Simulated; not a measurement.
Fr2+, 85 electrons, occupied as [Xe] 4f14 5d10 6s1.75 6p5 7s0.25 (fractional occupations, a model configuration).

Method: scalar-relativistic Kohn-Sham, BLYP, spin-polarised, spherical densities, point nucleus; open shells are filled with parallel spins first (spin-orbit coupling, left out, can overturn this in heavy ions); computed with a radial shooting solver on a logarithmic mesh with Libxc functionals.

Energy parts (hartree):
part                       energy
total                 -24258.5305
kinetic                27954.9042
electron-nucleus      -60904.2527
Hartree                 9119.2816
exchange-correlation    -428.4636

Orbitals (lengths in bohr, moments of r in powers of bohr):
orbital,occ.,eigenvalue (hartree),<1/r>
1s up,1,-3728.111,111.6
1s down,1,-3728.109,111.6
2s up,1,-682.5401,26.25
2s down,1,-682.5393,26.25
2p up,3,-576.7892,22.50
2p down,3,-576.7881,22.50
3s up,1,-168.8415,9.709
3s down,1,-168.8405,9.709
3p up,3,-139.0543,8.639
3p down,3,-139.0532,8.639
3d up,5,-111.0463,8.065
3d down,5,-111.0452,8.065
4s up,1,-41.32956,4.212
4s down,1,-41.32793,4.212
4p up,3,-31.58521,3.747
4p down,3,-31.58346,3.747
4d up,5,-21.05228,3.380
4d down,5,-21.05034,3.380
4f up,7,-9.61771,3.019
4f down,7,-9.61562,3.019
5s up,1,-8.79521,1.843
5s down,1,-8.79101,1.843
5p up,3,-5.91611,1.589
5p down,3,-5.91167,1.590
5d up,5,-2.75620,1.273
5d down,5,-2.74798,1.276
6s up,1,-1.66219,0.7527
6s down,0.75,-1.63286,0.7549
6p up,3,-1.02773,0.5991
6p down,2,-0.99727,0.5971
6d up,0,-0.44065,0.3828
6d down,0,-0.42292,0.3726
7s up,0.25,-0.47296,0.3153
7s down,0,-0.46389,0.3109
7p up,0,-0.33158,0.2521

The highest occupied level is 7s up at -12.870 eV. Spin moment in Bohr magnetons: 1.5. The density falls to 0.001 e/bohr^3 at r = 4.15 bohr. Summed over all electrons, <r^2> = 60.29 bohr^2, which gives a Langevin (diamagnetic) susceptibility term of -47.7 x 10^-6 cm^3/mol.

Run time: the calculation behind this took 0.28 s on one thread (processor not recorded).
